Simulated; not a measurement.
Reactions of CH5NO2Si (`O=CN[SiH2]O`).

Gas-phase electronic energies from the program, PBE0-D4/def2-TZVP geometries. CCSD(T)/CBS adds triple-zeta CCSD(T) − MP2 to the extrapolated MP2 energy (def2 sets, frozen cores). This one scheme is used for every species, atoms too. DFT in def2-TZVPP. No spin–orbit coupling; open shells (•) take unrestricted orbitals. Spin–orbit coupling would lower the free atoms: a little for C, O, Si. def2 core potentials past Kr. Bonds to I are less sure, by a few kJ/mol each and by 10 to 20 or more in all where they break to atoms, as the def2 sets lack core-valence functions. One conformer a species, not always the lowest.

```
                                                       reaction  CCSD(T)/CBS(def2) (eV)
`O=CN[SiH2]O` + `O[Si](O)(O)S` → `O[SiH2]S[Si](O)(O)O` + `NC=O`                   -0.04
      `O=CN[SiH2]O` + `CO[SiH2]N` → `CO[SiH2]N[SiH2]O` + `NC=O`                       ?
                      `O=CN[SiH2]O` + H₂O → `O[SiH2]O` + `NC=O`                       ?
                  `O=CN[SiH2]O` + `OBF` → `O[SiH2]OBF` + `NC=O`                   -0.31
                        `O=CN[SiH2]O` + H₂ → `O=CN[SiH3]` + H₂O                    0.93
                    `O=CN[SiH2]O` → C• + 5 H• + N• + 2 O• + Si•                   40.57
                              `O=CN[SiH2]O` → `NC=O` + `O[SiH]`                    2.71
    `O=CN[SiH2]O` + `CN[SiH2]O` → `CN([SiH2]O)[SiH2]O` + `NC=O`                    0.06
                       `O=CN[SiH2]O` + HI → `O[SiH2]I` + `NC=O`                       ?
```

(1) Fill in the missing values. (Estimate.)

Largest T1 diagnostic: 0.016, for `O[SiH]`.

Results:

(1) Computed: `O=CN[SiH2]O` + `CO[SiH2]N` → `CO[SiH2]N[SiH2]O` + `NC=O`: +0.02 eV; `O=CN[SiH2]O` + H₂O → `O[SiH2]O` + `NC=O`: -0.34 eV; `O=CN[SiH2]O` + HI → `O[SiH2]I` + `NC=O`: -0.19 eV.

Wall-clock times of runs on species here (2 to 15 atoms): PBE0-D4/def2-TZVPP single point (17 runs), 0.05 to 14 s each on 2 to 4 threads, plus one NVIDIA H100 GPU for 3 of the runs; PBE0-D4/def2-TZVP vibrational analysis (12 runs), 0.15 s to 3.1 min each on 2 to 4 threads. They ran on various AMD EPYC and Arm Neoverse processors (where recorded). Some hosts and some GPUs were shared, and the program was a development build.
